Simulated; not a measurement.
PBE against PBE0 for [HO2]−. Each level is taken at its own relaxed geometries (where no basis is named, def2-TZVPD; correlated levels with the program's default frozen cores; DFT functionals carry a dispersion term only where D3 is named; B3LYP without a tag has the VWN-RPA local term).

The structure compared is the lowest at PBE0 among those that both levels reach and that pass the checks made (modes over 15 cm⁻¹, clear bonding, no singlet with degenerate open orbitals and, where defined, T1 under 0.022 for singlets or 0.03 for open shells and <S²> within 0.1 of the pure value). Its geometry at PBE0:

```xyz
3

O      1.0552    -0.2695     0.0154
O     -0.2114     0.4948     0.0260
H     -0.8437    -0.2253    -0.0414
```
Charge -1, spin multiplicity 1.

```json
[
 {"quantity": "mean O–H bond of the singlet (Å)", "B3LYP/6-31G*": "0.971", "HF/STO-3G": "1.021", "PBE": "0.973", "r2SCAN": "0.964", "B3LYP (VWN5)": "0.964", "PBE0": "0.961", "MP2/6-31G*": "0.970", "PBE − PBE0": "+0.013"},
 {"quantity": "mean O–O bond of the singlet (Å)", "B3LYP/6-31G*": "1.526", "HF/STO-3G": "1.449", "PBE": "1.519", "r2SCAN": "1.510", "B3LYP (VWN5)": "1.510", "PBE0": "1.479", "MP2/6-31G*": "1.517", "PBE − PBE0": "+0.039"},
 {"quantity": "highest mode of the singlet (cm⁻¹)", "B3LYP/6-31G*": "3639", "HF/STO-3G": "3741", "PBE": "3624", "r2SCAN": "3740", "B3LYP (VWN5)": "3746", "PBE0": "3804", "MP2/6-31G*": "3733", "PBE − PBE0": "-180"},
 {"quantity": "harmonic zero-point energy of the singlet (kcal/mol)", "B3LYP/6-31G*": "7.85", "HF/STO-3G": "9.21", "PBE": "7.81", "r2SCAN": "8.11", "B3LYP (VWN5)": "8.12", "PBE0": "8.34", "MP2/6-31G*": "8.18", "PBE − PBE0": "-0.52"}
]
```

Singlets are restricted at MP2/6-31G*. Singlets are unrestricted at B3LYP/6-31G*, HF/STO-3G, PBE, r2SCAN, B3LYP (VWN5), PBE0. Only some starts were tried; other isomers or loose complexes may lie lower. Multiplicity 3 is left out (unconverged or unlike at the two levels, or too high above the lowest end found). Modes are matched by rank, not by symmetry. CCSD(T) was run as well, but none of its ends passes the checks.

PBE0 is itself an approximate functional, so these are differences between two approximations. Differences are taken before rounding.
Bonds are judged by distance (1.2 times the sum of covalent radii, 1.32 for bridging hydrogen, 1.5 where pieces are held stiffly; atoms across a flat four-ring of two O, N, S or halogen bridges, and doubly bridged s-block atoms, are not joined).
